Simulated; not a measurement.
Values are calculated unless marked as measured or tabulated.
All-electron atom: neutral americium in [Hg] 5f7 6p5.75 7s2 7p0.25 (fractional occupations, a model configuration).

Code: a radial shooting solver on a logarithmic mesh with Libxc functionals. Model: scalar-relativistic Kohn-Sham, exchange-only B88, spin-polarised, spherical densities, point nucleus; open shells are filled with parallel spins first (spin-orbit coupling, left out, can overturn this in heavy ions).

Energy parts (Ry):
| part | energy |
|---|---|
| total | -60773.2284 |
| kinetic | 72648.2958 |
| electron-nucleus | -154934.6693 |
| Hartree | 22506.7238 |
| exchange | -993.5787 |

Orbitals (lengths in bohr, moments of r in powers of bohr):
\begin{tabular}{lrrr}
orbital & occ. & eigenvalue (Ry) & <1/r> \\ \hline
1s up & 1 & -9236.671 & 130.7 \\
1s down & 1 & -9236.671 & 130.7 \\
2s up & 1 & -1748.368 & 30.79 \\
2s down & 1 & -1748.366 & 30.79 \\
2p up & 3 & -1433.954 & 25.17 \\
2p down & 3 & -1433.953 & 25.17 \\
3s up & 1 & -445.8887 & 11.31 \\
3s down & 1 & -445.8347 & 11.31 \\
3p up & 3 & -359.3664 & 9.738 \\
3p down & 3 & -359.3096 & 9.739 \\
3d up & 5 & -288.3956 & 9.000 \\
3d down & 5 & -288.3513 & 9.001 \\
4s up & 1 & -115.6410 & 4.943 \\
4s down & 1 & -115.6048 & 4.942 \\
4p up & 3 & -87.43949 & 4.304 \\
4p down & 3 & -87.40899 & 4.304 \\
4d up & 5 & -60.47605 & 3.888 \\
4d down & 5 & -60.44221 & 3.888 \\
4f up & 7 & -32.36648 & 3.548 \\
4f down & 7 & -32.31308 & 3.548 \\
5s up & 1 & -26.00894 & 2.249 \\
5s down & 1 & -25.82367 & 2.258 \\
5p up & 3 & -17.18176 & 1.927 \\
5p down & 3 & -16.93675 & 1.937 \\
5d up & 5 & -8.27311 & 1.605 \\
5d down & 5 & -7.96939 & 1.615 \\
6s up & 1 & -3.87089 & 0.9580 \\
6s down & 1 & -3.54193 & 0.9466 \\
6p up & 3 & -1.78701 & 0.7483 \\
6p down & 2.75 & -1.53137 & 0.7263 \\
5f up & 7 & -0.30797 & 1.020 \\
7s up & 1 & -0.29962 & 0.3171 \\
7s down & 1 & -0.24672 & 0.2972 \\
7p up & 0.25 & -0.07010 & 0.1899 \\
\end{tabular}

The highest occupied level is 7p up at -0.954 eV. Spin moment in Bohr magnetons: 7.5.

Run time: the calculation behind this needed 0.42 s on one thread (processor not recorded).
